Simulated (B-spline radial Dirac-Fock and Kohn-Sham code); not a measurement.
Characteristic X-ray lines: Ac⁶⁴⁺

System: actinium as Ac⁶⁴⁺, [Ar] 3d7.

Calculated with a radial finite-basis atomic code, using Dirac-Fock ΔSCF + Breit + QED. A line energy is the difference of two single-hole energies; the list is a selection of electric-dipole transitions between resolved j subshells. No correlation.

| line | energy (eV) | wavelength (Å) |
| --- | --- | --- |
| Kβ1 | 103381.4 | 0.11993 |
| Kβ3 | 102574.6 | 0.12087 |
| Kα1 | 91012.3 | 0.13623 |
| Kα2 | 87770.0 | 0.14126 |
| Lβ3 | 16349.5 | 0.75834 |
| Lβ4 | 15542.7 | 0.79770 |
| Lη | 14488.5 | 0.85574 |
| Lℓ | 11246.2 | 1.1025 |
